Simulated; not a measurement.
Species: the rutherfordium ion Rf4+. Configuration: [Rn] 5f14 (the NIST ground configuration).

All-electron calculation, Dirac Kohn-Sham, BLYP, spin-unpolarised, spherical densities, finite nucleus; Fermi nuclear charge, rms radius 5.95 fm (estimated from 0.836 A^(1/3) + 0.57 fm). Program: a radial shooting solver on a logarithmic mesh with Libxc functionals.

Energy parts (eV):
total: -1053400.43
kinetic: 1397459.14
electron-nucleus: -2815494.16
Hartree: 381129.45
exchange-correlation: -16494.86

Orbitals (lengths in bohr, moments of r in powers of bohr; r(90%) holds 90 % of the orbital's charge):
orbital  occ.  eigenvalue (eV)  r(90%)   <1/r>      <r>      <r^2>  small-component weight
1s1/2       2        -157171.4  0.0212   155.8  0.01125  0.0001814                1.71e-01
2s1/2       2        -30866.33  0.0741   40.68  0.04625   0.002612                4.13e-02
2p1/2       2        -29958.26  0.0632   40.87  0.03662   0.001735                4.17e-02
2p3/2       4        -22765.06  0.0792   26.31  0.04863   0.002887                3.32e-02
3s1/2       2        -8113.000   0.180   14.53   0.1214    0.01705                1.44e-02
3p1/2       2        -7681.825   0.172   14.49   0.1130    0.01506                1.44e-02
3p3/2       4        -5972.418   0.202   10.61   0.1344    0.02105                1.19e-02
3d3/2       4        -5295.463   0.179   10.51   0.1150    0.01554                1.18e-02
3d5/2       6        -4977.904   0.187   9.848   0.1211    0.01710                1.12e-02
4s1/2       2        -2237.791   0.374   6.223   0.2613    0.07727                5.49e-03
4p1/2       2        -2033.119   0.374   6.126   0.2575    0.07571                5.40e-03
4p3/2       4        -1560.998   0.429   4.802   0.2977     0.1007                4.42e-03
4d3/2       4        -1239.497   0.429   4.632   0.2904    0.09711                4.20e-03
4d5/2       6        -1157.813   0.444   4.396   0.3016     0.1045                3.98e-03
4f5/2       6        -734.2112   0.433   4.168   0.2826    0.09258                3.63e-03
4f7/2       8        -711.0015   0.440   4.080   0.2879    0.09594                3.54e-03
5s1/2       2        -558.8769   0.741   2.846   0.5259     0.3096                1.97e-03
5p1/2       2        -471.8179   0.765   2.737   0.5389     0.3266                1.86e-03
5p3/2       4        -345.1697   0.884   2.223   0.6223     0.4349                1.48e-03
5d3/2       4        -218.0359   0.976   2.006   0.6731     0.5145                1.24e-03
5d5/2       6        -199.5470    1.02   1.909   0.7007     0.5577                1.16e-03
6s1/2       2        -115.0147    1.62   1.195    1.140      1.451                4.95e-04
6p1/2       2         -87.7061    1.79   1.076    1.248      1.748                4.09e-04
6p3/2       4         -66.5834    2.15  0.8633    1.495      2.506                2.83e-04
5f5/2       6         -57.1994    1.44   1.434   0.9202      1.011                6.97e-04
5f7/2       8         -54.1850    1.49   1.392   0.9473      1.074                6.63e-04

The highest occupied level is 5f7/2 at -54.185 eV. The density falls to 0.001 e/bohr^3 at r = 3.08 bohr. Summed over all electrons, <r^2> = 42.88 bohr^2, which gives a Langevin (diamagnetic) susceptibility term of -34 x 10^-6 cm^3/mol. The electron density at the nucleus is 1.719e+07 e/bohr^3. For comparison, the ionisation energy in NIST's Atomic Spectra Database is 64 eV (theoretical). In exact Kohn-Sham theory the highest level is minus the ionisation energy, but local and semilocal functionals leave it too shallow, through self-interaction and a potential that decays too fast; potentials with the right tail come closer.

Run time: the run behind this took 0.17 s on one thread (processor not recorded).
